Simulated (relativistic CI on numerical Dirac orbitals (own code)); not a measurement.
# Fr VII: q coefficients and field-shift factors

Method of calculation: Dirac-Coulomb-Breit CI, KLI orbitals optimised for each configuration, derivatives by finite differences, unscaled Slater integrals, QED left out (own radial code, finite nucleus).

Configurations in the expansion (outside the closed core [Xe] 4f14 5d10): 6s²6p, 6s6p², 6s²6d, 6p³, 6s²5f, 6s6p6d, 6s²6f, 6s²7s. Levels of other configurations are missing.

With x = (α/α₀)² − 1 an excitation energy changes as ω = ω₀ + qx; K = 2q/ω₀ is the relative enhancement. Terms are leading LS components, so labels can repeat. The field-shift factor is F = δν/δ⟨r²⟩ for the transition from the lowest level.

Lowest level 6s²6p ²P°1/2.

```csv
Level,ω₀ (cm⁻¹),q (cm⁻¹),F (GHz/fm²)
6s²6p ²P°3/2,53213,74710,-30.5
6s6p² ⁴P1/2,113979,40970,-295
6s6p² ⁴P3/2,149216,103700,-319
6s6p² ⁴P5/2,163708,109000,-312
6s6p² ²D3/2,184359,104600,-275
6s6p² ²P1/2,200218,91650,-297
6s²5f ²F°5/2,208875,96670,-23
6s²5f ²F°7/2,210195,96990,-21.7
6s6p² ²D5/2,211054,154300,-264
6s²6d ²D3/2,234019,78610,-61.3
6s²6d ²D5/2,248857,99140,-87
6s6p² ²S1/2,252305,153600,-278
6s6p² ²P3/2,261937,159800,-291
```

At this charge configurations can still be misplaced by up to about 7 % of their energy. Levels and lines within the n = 5 or 6 shells can be off by up to 10 % or somewhat more, and those that change n by about 2 %, since core polarisation is missing. Levels that differ in their count of f electrons can be misplaced by several ten thousand cm⁻¹, since the correlation energy of f electrons is missing or only estimated; rates across such gaps can be off by orders of magnitude.

Which transition from the lowest level has the largest |K|?

6s²6p ²P°3/2 at 53213 cm⁻¹, K = 2.81.
